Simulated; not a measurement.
Reaction (cleavage of the Si–Al bond): `[AlH2][S][AlH][SiH3]` + `O[AsH2]` → `O[AsH][SiH3]` + `[AlH2][S][AlH2]`

Program: an electronic-structure code. Geometries: PBE0-D4/def2-TZVP. ΔE: electronic, gas phase. CCSD(T)/CBS is the MP2 limit (def2-TZVPP, def2-QZVPP) plus CCSD(T) − MP2 in def2-TZVPP, frozen cores. DFT in def2-TZVPP. For As outer-core shells are correlated without core-valence functions, which leaves a few kJ/mol of doubt a bond. Scalar relativity is left out up to krypton. One conformer a species, not always the lowest. Close contacts that the SMILES don't draw, and that count in the energies: H···Al 2.01 Å in `[AlH2][S][AlH][SiH3]`.

Task: Is it downhill or uphill in electronic energy at CCSD(T)/CBS, and by how much? (Best estimate.)

Result: Computed: Downhill: ΔE = -0.09 eV.

Task: What do these levels give: PBE-QIDH, r2SCANh, BHLYP, HF/def2-TZVPP, MP2/def2-TZVPP, SCS-MP2/def2-TZVPP? (An estimate is asked.)

Result: the program gave: PBE-QIDH -0.04, r2SCANh -0.03, BHLYP -0.23, HF/def2-TZVPP -0.36, MP2/def2-TZVPP -0.14, SCS-MP2/def2-TZVPP -0.17 eV.

Largest T1 diagnostic among the species: 0.013.

In def2-TZVPP, CCSD(T) changes the Hartree–Fock value by +0.29 eV (the triples alone add +0.04 eV) and MP2 changes it by +0.23 eV. The D4 term adds +0.06 eV with B3LYP and +0.03 eV with PBE0; it sums over pairs of atoms, weighted by their polarisabilities, and B3LYP, whose exchange is more repulsive, gets the larger term. Leaving LDA and LC-ωPBE aside and taking each functional with its dispersion term where it has one, the values, not all of them listed here, spread over 0.23 eV, from B2PLYP to PBE-D4. LDA lies +0.14 eV from PBE without D4.

B3LYP here is the variant with VWN-RPA as its local correlation; programs differ in this.

Wall-clock times of runs on species here (5 to 10 atoms): PBE-D4/def2-TZVPP single point (4 runs), 1.1 to 6 s each; LC-wPBE/def2-TZVPP single point (4 runs), 1.1 to 6 s each; PBE0-D4/def2-TZVPP single point (4 runs), 1.1 to 8.5 s each; PBE0-D4/def2-TZVP relaxation (4 runs), 8 s to 2.3 min each; CCSD(T)/def2-TZVPP single point (4 runs), 9 s to 10 min each; PBE0-D4/def2-TZVP vibrational analysis (4 runs), 28 s to 4.4 min each. They ran on 2 threads of Arm Neoverse V1 or Arm Neoverse V2. The hosts were shared with other jobs. The program was a development build.
